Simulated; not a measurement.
Results of a calculation; reference values are marked as such.
Species: Po IV. Configuration: [Xe] 4f14 5d10 6p1 5f2 (not the ground configuration). Code: a radial shooting solver on a logarithmic mesh with Libxc functionals. Model: scalar-relativistic Kohn-Sham, r2SCAN, spin-polarised, spherical densities, finite nucleus; open shells are filled with parallel spins first (spin-orbit coupling, left out, can overturn this in heavy ions); meta-GGA in the generalised Kohn-Sham scheme; Fermi nuclear charge, rms radius 5.5628 fm.

Radial electron density D(r) = 4 pi r^2 rho(r):

r (bohr)   D(r) (e/bohr)    spin D(r)
0.0008157          10.39  -0.00000256
0.0009496          12.93  -0.00000286
0.001105           16.02  -0.00000301
0.001287           19.76  -0.00000283
0.00151            24.50  -0.00000193
0.001758           29.88     1.52e-07
0.002047           36.17   0.00000435
0.002383           43.44    0.0000121
0.002796           52.13    0.0000269
0.003255           61.30    0.0000511
0.00379            71.17    0.0000916
0.004412           81.41     0.000158
0.005177           92.09     0.000272
0.006027           101.5     0.000445
0.007016           109.4     0.000715
0.008168           115.1      0.00112
0.009585           118.1      0.00177
0.01116            117.7      0.00267
0.01299            114.6      0.00392
0.01512            110.0      0.00558
0.01775            105.7      0.00778
0.02066            104.7       0.0102
0.02405            108.8       0.0125
0.028              119.0       0.0143
0.03286            134.5       0.0147
0.03825            149.6       0.0127
0.04453            159.3      0.00793
0.05184            159.2     0.000937
0.06084            148.6     -0.00644
0.07083            134.5     -0.00970
0.08245            126.0     -0.00576
0.09599            129.4      0.00616
0.1126             142.6       0.0226
0.1311             151.3       0.0339
0.1527             144.1       0.0369
0.1777             120.9       0.0371
0.2086             95.32       0.0483
0.2428             86.44       0.0741
0.2827             94.09       0.0968
0.3291             103.0       0.0888
0.3862             97.05       0.0458
0.4496             76.04       0.0117
0.5233             52.23       0.0264
0.6093             36.46       0.0838
0.715              29.92        0.132
0.8323             27.52        0.137
0.969              23.78        0.148
1.128              17.95        0.265
1.324              11.50        0.556
1.541              6.768        0.919
1.794              3.854         1.22
2.089              2.327         1.34
2.451              1.515         1.24
2.853              1.048        0.983
3.322             0.6942        0.683
3.867             0.4196        0.418
4.538             0.2145        0.214
5.283            0.09445       0.0944
6.15             0.03288       0.0329
7.16            0.008540      0.00854
8.402           0.001418      0.00142
9.782          0.0001701     0.000170

D(r) has 4 maxima, at r = 0.0101, 0.0479, 0.133, 0.340 bohr, and minima at 0.0199, 0.0851, 0.241 bohr, inside which lie 1.86, 10.93, 30.04 electrons.

The run behind this took 0.3 s (wall time) on one thread (processor not recorded).
